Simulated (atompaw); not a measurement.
**Scattering properties, PAW (atompaw) potential for thallium**

Tl (Z = 81), PAW, made with atompaw 4.2.0.5 (LDA (PW92), scalar-relativistic). Core [Xe] 4f14, reference 5d10 6s2 6p1. Waves: 6s (bound): rc 2.40 bohr; 6s channel at 4.15 Ry: rc 1.80 bohr; 6p (bound): rc 2.40 bohr; 6p channel at 2.65 Ry: rc 2.40 bohr; 5d (bound): rc 1.70 bohr; 5d channel at 1.55 Ry: rc 2.40 bohr. Local part: bessel scheme, radius 1.60 bohr. Core correction: smooth core density matched at 2.40 bohr. Augmentation charge: sinc compensation charge, radius 1.80 bohr; PAW radius 2.40 bohr; waves and projectors: custom rrkj gramschmidtortho.

The phase is arctan(r·u′/u) with u = r·R(r), unwrapped; energies in Ry, scanned from -3 to 5 Ry. A pole is an energy at which the radial function vanishes at the test radius. The pseudo phase is shifted by a multiple of π to meet the all-electron one at the reference energy, and phase errors are pseudo minus all-electron; the curves can meet again beyond the range given. Levels narrower than the energy grid can be missing from the lists of poles.

| channel | radius (bohr) | reference energy (Ry) | poles, all-electron | poles, pseudo | unbroken range about the reference energy with phases within 0.05 rad | phase error 1 Ry above the reference energy (rad) |
| --- | --- | --- | --- | --- | --- | --- |
| s | 2.41 | -0.72 | 1.45 | 1.41, 2.88 | below 2.8 | -0.002 |
| p | 2.41 | -0.19 | 3.44 | 3.43 | the whole range | -0.001 |
| d | 2.41 | -1.15 | -0.83 | -0.83 | the whole range | -0.001 |

Phases in the d channel:

| E (Ry) | all-electron | pseudo |
| --- | --- | --- |
| -3.00 | 1.306 | 1.304 |
| -2.52 | 1.264 | 1.262 |
| -2.04 | 1.179 | 1.177 |
| -1.56 | 0.832 | 0.828 |
| -1.08 | -1.333 | -1.333 |
| -0.60 | -1.663 | -1.664 |
| -0.12 | -1.765 | -1.766 |
| 0.36 | -1.840 | -1.840 |
| 0.84 | -1.923 | -1.923 |
| 1.32 | -2.043 | -2.043 |
| 1.80 | -2.257 | -2.257 |
| 2.28 | -2.721 | -2.726 |
| 2.76 | -3.531 | -3.551 |
| 3.24 | -4.095 | -4.115 |
| 3.72 | -4.348 | -4.366 |
| 4.20 | -4.479 | -4.495 |
| 4.68 | -4.557 | -4.573 |

The atompaw run behind this needed 21 s on one thread (processor not recorded).
